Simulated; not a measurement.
`N#[C][Al]([F])[F]` + propene → `C=C[CH2][Al]([F])[F]` + `C#N` at 298.15 K and 1 bar (formal exchange of groups at the Al–C bond).

Computed with an electronic-structure code on PBE0-D4/def2-TZVP structures; ΔE is electronic, products minus reactants. CBS: MP2 limit from def2 TZ/QZ plus the TZ coupled-cluster correction, frozen cores. This one scheme is used for every species. One conformer a species, not always the lowest.

```
               species  CCSD(T)/CBS energy (Eh)  H − E (kJ/mol)  S (J/(mol·K))
   `N#[C][Al]([F])[F]`               -534.51064            52.5          315.9
                `C=CC`               -117.74610           222.5          264.5
`C=C[CH2][Al]([F])[F]`               -558.91415           219.5          360.8
                 `C#N`                -93.32098            52.4          201.2
```

H − E and S are ideal-gas, rigid-rotor, harmonic terms from PBE0-D4/def2-TZVP, for one conformer and one mirror image of each species. 1 Eh = 2625.50 kJ/mol, R = 8.31446 J/(mol·K).

Task: By hand: ΔE, ΔH, ΔS and ΔG.

Result: ΔE = (-558.91415) + (-93.32098) − (-534.51064) − (-117.74610) = 0.02161 Eh = 56.7 kJ/mol. Δ(H − E) = 219.5 + 52.4 − 52.5 − 222.5 = -3.1, so ΔH = 53.6 kJ/mol. ΔS = 360.8 + 201.2 − 315.9 − 264.5 = -18.4 J/(mol·K). ΔG = 53.6 − 298.15 × (-18.4)/1000 = 59.1 kJ/mol.

Task: By hand: the equilibrium constant, and the temperature at which ΔG would vanish if ΔH and ΔS stayed fixed.

Result: log₁₀ K = −ΔG/(RT ln 10) = -10.4. ΔH and −TΔS have one sign here, so there is no such temperature.

ΔH outweighs TΔS. A doubt of 5 kJ/mol in ΔE shifts log₁₀ K by 0.9 here. Other conformers and mirror images would add mixing entropy, several J/(mol·K) or more a flexible species. These are equilibria of isolated gas molecules and say nothing of rates. Largest T1 diagnostic: 0.014 (customary marks: 0.02 for closed shells, 0.045 for open ones).

Wall times of runs on species here (3 to 11 atoms): PBE0-D4/def2-TZVP relaxation (4 runs), 1.3 to 45 s each; PBE0-D4/def2-TZVP vibrational analysis (4 runs), 3.6 s to 2.7 min each. They ran on 2 to 4 threads of Arm Neoverse V2 (where recorded). Some hosts were shared with other jobs. The program was a development build.
